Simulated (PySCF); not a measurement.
Ligand exchange on a metal centre used in film growth or etching (Zn F-N(CH3)2). Gas-phase values, no solvent. One relaxed conformer stands for each flexible species; it need not be the lowest.

The LUMO from two functionals at the same geometries (TPSS-D3(BJ)/def2-SVP), both in PySCF: PBE-D3(BJ)/def2-TZVP and TPSSh-D3(BJ)/def2-TZVP. 

```json
[
 {"species": "0 of 2 F replaced by N(CH3)2", "PBE-D3(BJ)/def2-TZVP (eV)": "-2.98", "TPSSh-D3(BJ)/def2-TZVP (eV)": "-2.38"},
 {"species": "1 of 2 F replaced by N(CH3)2 ([Zn(F)(N(CH3)2)])", "PBE-D3(BJ)/def2-TZVP (eV)": "-1.88", "TPSSh-D3(BJ)/def2-TZVP (eV)": "-1.32"},
 {"species": "2 of 2 F replaced by N(CH3)2 ([Zn(N(CH3)2)2])", "PBE-D3(BJ)/def2-TZVP (eV)": "-1.10", "TPSSh-D3(BJ)/def2-TZVP (eV)": "-0.56"}
]
```

Over these rows, drawn at random from the members with no instability flagged (it was tested for open shells, ions and some series alone), PBE minus TPSSh-D3(BJ): mean -0.57 eV, from -0.60 eV to -0.54 eV.
